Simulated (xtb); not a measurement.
acetone (C3H6O), SMILES C(C)(=O)C. All values are semi-empirical tight-binding results from xtb (GFN2-xTB unless named), good for trends rather than for accurate numbers. Geometry: GFN2-xTB.

Optimised geometry:

```xyz
10

C     -1.2862     0.0000     0.6159
C      0.0000     0.0000    -0.1767
C      1.2862     0.0000     0.6159
O      0.0000     0.0000    -1.3818
H     -1.8705    -0.8754     0.3373
H     -1.1185     0.0000     1.6875
H     -1.8705     0.8754     0.3373
H      1.8705    -0.8754     0.3373
H      1.8705     0.8754     0.3373
H      1.1185     0.0000     1.6875
```
Charge 0, spin multiplicity 1.

A frequency run showed that this geometry is not a minimum.

The point group as xtb finds it comes out as C2v and the orbital gap is 4.08 eV. The dipole moment is 3.12 D and the static polarisability (D4 model) is 41.4 bohr³. The solvation energy, GFN2-xTB/ALPB(water) is -3.3 kcal/mol and the solvation energy, GFN2-xTB/ALPB(acetonitrile) comes out as -5.1 kcal/mol.

Computed IR lines (harmonic; lines under 4 % of the strongest left out, lines within 3 cm⁻¹ merged):
ν (cm⁻¹): 513 (w), 1054 (w), 1183 (s), 1364 (m), 1456 (w), 1763 (vs), 3070 (w) (against the strongest line: vs over 80 %, s over 45 %, m over 15 %, w over 4 %, vw less). 2 imaginary mode(s) remain.

Problem. Give the atomic charges and the Wiberg bond orders between heavy atoms. (Estimate from the structure and the level; the computed values follow.)

Solution. charges (e) C1 -0.14, C2 0.25, C3 -0.14, O4 -0.36, H5 0.07, H6 0.05, H7 0.07, H8 0.07, H9 0.07, H10 0.05. Bond orders C1–C2 1.00, C2–C3 1.00, C2–O4 1.87.
